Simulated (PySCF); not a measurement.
Run record: excited-state job, `C=[C]1[SiH2]C[CH2][GeH2]1`.

Method: TDDFT PBE0/def2-SVPD, vertical, gas phase, core orbitals frozen in the response (PySCF 2.14.0, density-fitted response routines). Geometry: GFN2-xTB. A driver script takes a list of jobs; this job's settings line and coordinates (Å) are shown.

Command:
```bash
OMP_NUM_THREADS=1 python probes_run.py task.json out
```

Input:
```
{"job": {"kind": "uv", "xc": "PBE0", "basis": "def2-SVPD", "nstates": 8, "ntriplets": 3}, "charge": 0, "multiplicity": 1}
C      2.462897    -0.711449    -0.151217
C      1.191444    -0.344991    -0.071034
Si    -0.244067    -1.434417     0.505984
C     -1.615859    -0.119034     0.664512
C     -1.462162     0.933072    -0.437581
Ge     0.456586     1.414954    -0.556155
H      2.792456    -1.702351     0.130140
H      3.238176    -0.043259    -0.499644
H      0.022069    -2.088626     1.790350
H     -0.583132    -2.418841    -0.531022
H     -1.521768     0.369649     1.637304
H     -2.615536    -0.555225     0.634160
H     -1.771146     0.503954    -1.394124
H     -2.113858     1.788845    -0.254490
H      0.898453     1.928000    -1.906860
H      0.857848     2.488663     0.428268
```

Question: Estimate the output.

Answer: 
```
coarse grid: 59272 points
cycle   1  E = -2523.8181378452  dE = -1.763e-01  |g| = 5.399e-01  |ddm| = 5.586e+00
cycle   2  E = -2523.7819932573  dE =  3.614e-02  |g| = 6.648e-01  |ddm| = 1.583e+00
cycle   3  E = -2523.8747236714  dE = -9.273e-02  |g| = 7.279e-02  |ddm| = 1.061e+00
cycle   4  E = -2523.8757642236  dE = -1.041e-03  |g| = 4.123e-02  |ddm| = 1.894e-01
cycle   5  E = -2523.8761840481  dE = -4.198e-04  |g| = 7.883e-03  |ddm| = 7.832e-02
cycle   6  E = -2523.8762002446  dE = -1.620e-05  |g| = 2.265e-03  |ddm| = 1.439e-02
cycle   7  E = -2523.8762014189  dE = -1.174e-06  |g| = 3.429e-04  |ddm| = 4.130e-03
final grid: 123520 points
cycle   8  E = -2523.8761863848  dE = -9.698e-08  |g| = 4.568e-04  |ddm| = 1.113e-02
cycle   9  E = -2523.8761863296  dE =  5.521e-08  |g| = 6.376e-04  |ddm| = 1.982e-03
cycle  10  E = -2523.8761864475  dE = -1.179e-07  |g| = 6.292e-05  |ddm| = 1.080e-03
cycle  11  E = -2523.8761864485  dE = -1.000e-09  |g| = 1.802e-05  |ddm| = 1.217e-04
cycle  12  E = -2523.8761864486  dE = -7.185e-11  |g| = 6.060e-06  |ddm| = 4.683e-05
converged SCF energy = -2523.8761864486

Static polarisability (au): isotropic 102.228, principal 80.062 110.880 115.744

Singlet excitations
state   eV       nm        f      main configurations
  1   5.1264    241.9   0.00076   H->L 0.92
  2   6.1894    200.3   0.04474   H-2->L 0.69, H-1->L 0.24
  3   6.5127    190.4   0.17247   H-1->L 0.65, H-2->L 0.28
  4   6.7344    184.1   0.03370   H->L+1 0.93
  5   6.7586    183.4   0.00092   H-3->L 0.86
  6   6.8723    180.4   0.02271   H-1->L+1 0.76, H-1->L+2 0.12, H-3->L 0.09
  7   7.0547    175.7   0.00167   H->L+2 0.89
  8   7.2380    171.3   0.00733   H-1->L+2 0.81, H-1->L+1 0.12

Triplet excitations (Tamm-Dancoff, eV): 3.9900 4.6946 6.0384
```

The SCF starts on a coarse grid where the log names one; the energy can jump when the final grid takes over, and dE then counts from the start density on the new grid. H and L stand for HOMO and LUMO; the number after each pair is its weight.

Question: Which computed singlet has the largest oscillator strength, and what do all of them sum to?

Answer: State 3 at 6.51 eV (190 nm), f = 0.172; the 8 states sum to 0.284.

Question: Give the mean polarisability as a volume in Å³, and the ratio of the largest to the smallest principal value.

Answer: 102.228 au × 0.148185 = 15.15 Å³; 115.744/80.062 = 1.45.

Summary of the converged run: HOMO -7.54 eV, LUMO -0.80 eV; lowest singlet 5.13 eV; lowest triplet 3.99 eV (Tamm–Dancoff); mean polarisability 102.2 au.

 The PBE0/def2-SVPD calculation is non-relativistic and has no spin–orbit coupling, an omission that weighs most on germanium.

Question: Estimate the wall time. Hardware: Intel Xeon at 2.50 GHz, one thread, no GPU, shared host. And the peak memory of the process?

Answer: About 1.9 min (density and orbital grids were written too), with 0.86 GiB resident at the peak, the Python interpreter and its libraries included.

One conformer stands for the species.
Labels such as C1 count atoms from 1, the log's own numbers from 0.
